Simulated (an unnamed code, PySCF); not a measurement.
BrCl2Sb (SMILES [Cl][Sb]([Cl])[Br]), singlet, geometry from GFN2-xTB. Base run: CASSCF(2,4)/STO-3G (all electrons, no relativity) run with PySCF.

The PySCF input:
```python
from pyscf import gto, scf, mcscf
import numpy

mol = gto.M(
    atom='''
Sb    0.141302    0.314021    0.725416
Cl    2.143405    0.521270   -0.508581
Cl   -1.035302    1.948217   -0.507112
Br   -0.744118   -1.657038   -0.563698
''',
    basis='sto-3g',
    charge=0,
    spin=0,
    verbose=4,
)

mf = scf.RHF(mol)
mf.kernel()
mc = mcscf.CASSCF(mf, 4, 2)
mc.fix_spin_(ss=0.0)
mc.kernel()
occ = numpy.linalg.eigvalsh(mc.fcisolver.make_rdm1(mc.ci, mc.ncas, mc.nelecas))[::-1]
ss = mc.fcisolver.spin_square(mc.ci, mc.ncas, mc.nelecas)[0]
print('natural occupations', occ.round(4), ' <S^2>', round(ss, 4))
```

Programs used: unnamed code, PySCF; a row that names a program was run with it.

The base run was repeated with changes; each row names its change, and settings that it needs were set with it.

```
change                                                ΔE vs base (mEh)  natural occupations  <S^2> of the state        outcome
----------------------------------------------------  ----------------  -------------------  ------------------  -------------
base                                                             0.000  1.97 0.02 0.01 0.00                0.00      converged
code = unnamed                                                   -2.084                    -                   -      converged
active space = 2 electrons, 2 orbitals                           3.643            1.98 0.02                0.00      converged
state_average = 2 states                                         3.264                    -                   -      converged
active space = 4 electrons, 4 orbitals                               ?                    ?                0.00      converged
conv_tol = 1e-5                                                  0.002  1.97 0.02 0.01 0.00                0.00      converged
code = unnamed; correction = SC-NEVPT2, all electrons                 ?                    -                   -      converged
active space = 2 electrons, 3 orbitals                           0.115       1.97 0.02 0.01                0.00      converged
solver = newton                                                      -                    -                   -  not converged
start = MP2 natural orbitals                                    -2.090  1.97 0.03 0.00 0.00                0.00      converged
orbitals = fixed (CASCI)                                         3.669  1.98 0.01 0.01 0.00                0.00      converged
```

Q: Fill in the missing entries.

A: 
- active space = 4 electrons, 4 orbitals, ΔE vs base (mEh): -12.925
- active space = 4 electrons, 4 orbitals, natural occupations: 1.97 1.97 0.03 0.03
- code = unnamed; correction = SC-NEVPT2, all electrons, ΔE vs base (mEh): -27.894

Active orbitals are taken around the Fermi level unless the row says otherwise; CASSCF can end in different local minima, and two programs can end on different orbitals. State-averaged rows give the lowest state.
